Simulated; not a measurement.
The gradient vanishes at this geometry of GeCl2 (point group D∞h).

```xyz
3

Ge     0.0000     0.0000     0.0000
Cl     0.0000     0.0000     2.3329
Cl     0.0000     0.0000    -2.3329
```
Charge 0, spin multiplicity 1.

Q: A frequency calculation with PBE/def2-TZVP, restricted follows. What does it show?

A: Saddle of order 2, 150i, 150i cm⁻¹. Modes (cm⁻¹): 150i, 150i, 289, 303. The lowest imaginary mode moves mainly Cl2, Cl3, Ge1. Stepping along it and relaxing lowers the energy by 1.43 eV: the bonds are kept, in a shape that is bent, 101° (that point against this one: Cl–Ge 2.21 against 2.33 Å; sorted bond angles differing by up to 79°), and the point group is then C2v (minimum).
